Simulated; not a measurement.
Reactions of CH$_{3}$BrClFSi, SMILES `C[Si](F)(Cl)Br`.

Program: an electronic-structure code. Geometries: PBE0-D4/def2-TZVP. ΔE: electronic, gas phase. CCSD(T)/CBS is the MP2 limit (def2-TZVPP, def2-QZVPP) plus CCSD(T) − MP2 in def2-TZVPP, frozen cores. This one scheme is used for every species. For Br, Ge outer-core shells are correlated without core-valence functions, which leaves a few kJ/mol of doubt a bond. Scalar relativity is left out up to krypton. One conformer a species, not always the lowest.

Question: Order these by ΔE at CCSD(T)/CBS, lowest first. (Estimate.)
A. `C[Si](F)(Cl)Br` + NH₃ → `C[Si](N)(F)Cl` + HBr
B. `C[Si](F)(Cl)Br` + `CCO` → `CCO[Si](C)(F)Cl` + HBr
C. `C[Si](F)(Cl)Br` + H₂ → `C[SiH](F)Cl` + HBr
D. `C[Si](F)(Cl)Br` + `FC1=C[CH]1[GeH3]` → `C[SiH](Cl)Br` + `FC1=C[C]1(F)[GeH3]`
E. `C[Si](F)(Cl)Br` + `C#CB(C)F` → `F[Si](F)(Cl)Br` + `C#CB(C)C`

Answer: B (-25.7 kJ/mol), E (+10.0 kJ/mol), A (+27.9 kJ/mol), C (+80.1 kJ/mol), D (+198.7 kJ/mol).

Largest T1 diagnostic: 0.013, for `C#CB(C)F`.

Wall-clock times of runs on species here: PBE0-D4/def2-TZVP vibrational analysis (13 runs), 0.15 s to 3.7 min each. They ran on 2 to 4 threads of various AMD EPYC, Arm Neoverse and Intel Xeon processors (where recorded). Some shared hosts; development build.
